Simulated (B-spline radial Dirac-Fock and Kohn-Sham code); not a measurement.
X-ray emission lines of Md⁶⁺

System: Md⁶⁺ in the configuration 1s2 2s2 2p6 3s2 3p6 3d10 4s2 4p6 4d10 4f14 5s2 5p6 5d10 5f9 6s2 6p6.

Model: relaxed Dirac-Fock hole states (ΔSCF) with Breit and QED corrections and a finite nucleus. Program: a B-spline atomic structure program. A line energy is the difference of two single-hole energies; the list is a selection of electric-dipole transitions between resolved j subshells. Correlation energy is missing from these numbers.

| line | energy (eV) | wavelength (Å) |
| --- | --- | --- |
| K-N3 | 144090.5 | 0.086046 |
| K-N2 | 143692.7 | 0.086284 |
| K-M3 | 139956.0 | 0.088588 |
| K-M2 | 138509.7 | 0.089513 |
| K-L3 | 124164.5 | 0.099855 |
| K-L2 | 118082.4 | 0.10500 |
| L1-O3 | 28112.1 | 0.44104 |
| L2-O4 | 27281.8 | 0.45446 |
| L1-N3 | 26967.7 | 0.45975 |
| L1-N2 | 26569.9 | 0.46663 |
| L2-N4 | 26327.0 | 0.47094 |
| L2-N1 | 25406.6 | 0.48800 |
| L1-M3 | 22833.1 | 0.54300 |
| L2-M4 | 22544.7 | 0.54995 |
| L1-M2 | 21386.8 | 0.57972 |
| L3-O5 | 21215.4 | 0.58441 |
| L3-O1 | 20880.9 | 0.59377 |
| L3-N5 | 20315.2 | 0.61030 |
| L3-N4 | 20244.9 | 0.61242 |
| L2-M1 | 19989.6 | 0.62024 |

Values without a named source are computed, but for edge energies of neutral atoms, which are taken from tables.
